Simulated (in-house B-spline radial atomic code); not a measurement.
Ionising Po71+ with different functionals

Computed with a radial B-spline atomic code at the basis-set limit: four-component Dirac-Coulomb Hamiltonian, Fermi nucleus of rms radius 5.5628 fm, spin-restricted, spherical fractional occupations for the functionals. The ionisation energy is the difference of two self-consistent energies, [Ne] 3s2 3p1 → [Ne] 3s2, without Breit or QED terms; ε is the level of the shell that loses the electron (mean over j). The electron is taken from both j subshells in proportion to 2j + 1, so the result is a j average, not the step between ground levels.

| method | rung | ΔSCF (eV) | -ε(3p) (eV) |
| --- | --- | --- | --- |
| LDA exchange-only | LDA | ? | ? |
| AM05 | GGA | ? | ? |
| OLYP | GGA | 8785.3 | 8712.3 |
| PBEsol | GGA | 8783.2 | 8708.9 |

Question: What does AM05 give?

Answer: ΔSCF 8782.1 eV, and -ε(3p) = 8708.0 eV.

Question: What does LDA exchange-only give?

Answer: ΔSCF 8780.6 eV, and -ε(3p) = 8706.0 eV.

Question: How do they compare with the NIST value?

Answer: NIST lists 9220 eV ± 60 (tabulated theory, ground level to ground level). Errors run from -439.4 to -434.7 eV. The correlated functionals all miss on the same side by more than they spread, so the cause is common to them (Breit-QED terms, spin polarisation, the choice among j levels, multiplet and fine-structure energies, or a listed next ion that isn't the cheapest removal here) and closeness doesn't rank the functionals.

Run times: 4 timed runs behind this took 0.35 to 0.8 s of wall time each, on one thread (processor not recorded).
